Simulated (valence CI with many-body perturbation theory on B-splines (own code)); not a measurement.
Cm LV: magnetic and hyperfine properties of the levels

Computed by valence CI with perturbative core correlation (CI+MBPT): six valence electrons over a frozen Dirac-Fock core [Kr], a basis of 7 s, 7 p, 8 d, 6 f, 4 g, 1 h functions for each j, with the one-electron correlation potential Σ1, the two-electron term Σ2, the three-electron term Σ3, Breit, model QED; selected CI, second order for the rest, scaled by the run's own slope (own B-spline code, finite nucleus).

No measured spectrum was set against this ion. As an estimate, large intervals hold to a few tenths of a per cent, small ones and those within an open d or f shell to about a per cent. Among the levels kept, up to 670 cm⁻¹ of a level comes from second order outside the variational space, and about a tenth of that is noise between levels of different J, which matters for small intervals. The list stops below the first excitations out of the core. Only levels of the ground parity were solved; by the run's estimate the other parity begins above the list, which can be wrong where configurations are misplaced.

A/g_I is the dipole constant over the nuclear g factor μ/I (μ in nuclear magnetons, uniformly magnetised nucleus), B/Q the quadrupole constant per barn. Both hold the static response of the core; the bare values leave it out. Large factors of s and p1/2 electrons are usually good to 5 to 10 %; those of open d and f shells near neutrality can be off by tens of per cent, and small factors of p3/2, d and f electrons come from cancelling terms and can be off by a factor of two or in sign, in half-filled shells by more. B is blank for J = 1/2, where it vanishes, and for nearly pure S terms. Energies count from the lowest level. Levels with J = 0 are left out.

Levels are named by their leading jj configuration (3d3/2^4 stands for four electrons in 3d with j = 3/2), which in mixed levels can hold well under half, so a name can repeat and another be missing. Letters in brackets count levels of one name in rising energy.

| Level | E (cm⁻¹) | g | A/g_I (MHz) | A/g_I bare | B/Q (MHz/b) | B/Q bare |
| --- | --- | --- | --- | --- | --- | --- |
| (4d3/2^4 4d5/2^2) J=4 | 0 | 1.218 | 26700 | 27900 | 50900 | 48900 |
| (4d3/2^4 4d5/2^2) J=2 | 34472 | 1.233 | 26300 | 27700 | -33100 | -31700 |
| (4d3/2^3 4d5/2^3) J=3 [a] | 534880 | 1.317 | 15200 | 17100 | -2900 | -3010 |
| (4d3/2^3 4d5/2^3) J=4 [a] | 538500 | 1.188 | 27800 | 28800 | 49900 | 48500 |
| (4d3/2^3 4d5/2^3) J=1 [a] | 557000 | 1.222 | 29400 | 30700 | -17900 | -17000 |
| (4d3/2^3 4d5/2^3) J=5 | 576680 | 1.129 | 35100 | 35700 | 29100 | 28300 |
| (4d3/2^3 4d5/2^3) J=6 | 579680 | 1.098 | 39800 | 40300 | -58000 | -56300 |
| (4d3/2^3 4d5/2^3) J=2 [a] | 606310 | 1.004 | 48700 | 48500 | -36700 | -35200 |
| (4d3/2^3 4d5/2^3) J=3 [b] | 614450 | 1.068 | 42800 | 43100 | 3300 | 2780 |
| (4d3/2^3 4d5/2^3) J=1 [b] | 675030 | 1.277 | 13100 | 14600 | 38100 | 36600 |
| (4d3/2^3 4d5/2^3) J=4 [b] | 678790 | 1.052 | 44900 | 45000 | -51200 | -49700 |
| (4d3/2^3 4d5/2^3) J=2 [b] | 682480 | 1.120 | 36500 | 37100 | 75300 | 72700 |
| (4d3/2^3 4d5/2^3) J=3 [c] | 683220 | 1.057 | 44400 | 44600 | -62000 | -59600 |
| (4d3/2^2 4d5/2^4) J=2 [a] | 1094900 | 1.422 | 840 | 3340 | -17900 | -17300 |
| (4d3/2^2 4d5/2^4) J=4 [a] | 1123300 | 1.107 | 37100 | 37600 | 16200 | 16100 |
| (4d3/2^2 4d5/2^4) J=3 [a] | 1133000 | 1.202 | 25800 | 26900 | -16300 | -15700 |
| (4d3/2^2 4d5/2^4) J=5 | 1144800 | 1.088 | 40800 | 41200 | -37500 | -36100 |
| (4d3/2^2 4d5/2^4) J=6 | 1162000 | 1.053 | 44400 | 44600 | -51800 | -49700 |
| (4d3/2^2 4d5/2^4) J=3 [b] | 1173100 | 0.991 | 50800 | 50500 | -1520 | -1430 |
| (4d3/2^2 4d5/2^4) J=1 | 1175400 | 0.978 | 52500 | 52200 | -15900 | -15300 |
| (4d3/2^2 4d5/2^4) J=4 [b] | 1191100 | 1.040 | 46800 | 46900 | 1600 | 1310 |
| (4d3/2^2 4d5/2^4) J=2 [b] | 1195200 | 1.050 | 45100 | 45200 | -35800 | -34700 |
| (4d3/2^2 4d5/2^4) J=2 [c] | 1248400 | 0.908 | 60600 | 59800 | 4980 | 4950 |
| (4d3/2^2 4d5/2^4) J=4 [c] | 1270100 | 1.156 | 31600 | 32400 | -62700 | -60500 |
| (4d3/2^2 4d5/2^4) J=2 [d] | 1340900 | 1.033 | 45900 | 45900 | 54000 | 52200 |

Cost: the run behind this took 20 min of wall time on one thread of Intel Xeon at 2.3 GHz. The host was shared with other jobs.
